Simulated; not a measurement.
Si4C5. Total charge 0; singlet. Geometry PBE0-D4/def2-SVP.

```csv
atom,x (Å),y (Å),z (Å)
Si1,-2.046,0.443,-1.620
Si2,-1.869,-1.739,-0.127
Si3,-0.055,2.157,-1.374
Si4,2.385,-0.518,1.866
C5,1.490,0.144,0.408
C6,-0.669,-0.681,0.720
C7,0.716,0.673,-0.676
C8,-0.603,0.132,-0.468
C9,0.652,-0.611,1.270
```

HSE06 is defined as in plane-wave codes, on full-range PBE exchange. At HF/def2-TZVP the restricted singlet is unstable: a solution with broken spin symmetry lies lower. The restricted singlet is unstable towards broken spin symmetry in Hartree–Fock (as tested in another run); at r2SCAN-D4/def2-TZVP, PBE0-D4/def2-TZVP, HSE06-D4/def2-TZVPD this wasn't settled. The structure comes from a short search, and lower isomers may exist.

(1) Estimate the orbital energies around the gap (eV) with HF/def2-TZVP, PBE-D4/def2-TZVP, r2SCAN-D4/def2-TZVP, PBE0-D4/def2-TZVP, HSE06-D4/def2-TZVPD.

Answers

(1) 
```
orbital  HF/def2-TZVP  PBE-D4/def2-TZVP  r2SCAN-D4/def2-TZVP  PBE0-D4/def2-TZVP  HSE06-D4/def2-TZVPD
 HOMO−9        -13.83             -9.23                -9.57             -10.60               -10.21
 HOMO−8        -13.28             -9.18                -9.51             -10.47               -10.07
 HOMO−7        -11.86             -7.87                -8.22              -9.04                -8.66
 HOMO−6        -11.68             -7.78                -8.07              -8.97                -8.58
 HOMO−5        -11.19             -7.34                -7.63              -8.44                -8.07
 HOMO−4        -10.16             -6.94                -7.20              -7.91                -7.54
 HOMO−3         -9.60             -6.70                -6.95              -7.77                -7.39
 HOMO−2         -8.89             -6.33                -6.51              -7.16                -6.80
 HOMO−1         -8.47             -5.30                -5.50              -6.31                -5.94
   HOMO         -7.23             -4.91                -5.05              -5.70                -5.35
   LUMO         -0.40             -4.24                -4.22              -3.50                -3.88
 LUMO+1          0.39             -3.23                -3.19              -2.51                -2.90
 LUMO+2          0.78             -2.91                -2.83              -2.23                -2.61
 LUMO+3          1.35             -2.61                -2.50              -1.80                -2.19
 LUMO+4          1.63             -2.49                -2.35              -1.61                -2.01
 LUMO+5          2.88             -0.80                -0.57               0.03                -0.45
```

Timing: 5 timed runs behind this (inputs of 9 atoms) needed 3.3 to 13 s of wall time each (median 6.5 s), on 4 threads of Intel Xeon Platinum 8488C. For example: PBE-D4/def2-TZVP single point, 3.3 s; PBE0-D4/def2-TZVP single point, 6.5 s; r2SCAN-D4/def2-TZVP single point, 8 s. Launch command: `dft run in.yaml --threads 4 --pin off --events-out ev --progress --plain --max-ram 4787MiB`. This isn't a like-for-like benchmark. The hosts were shared, and the program was a development build.
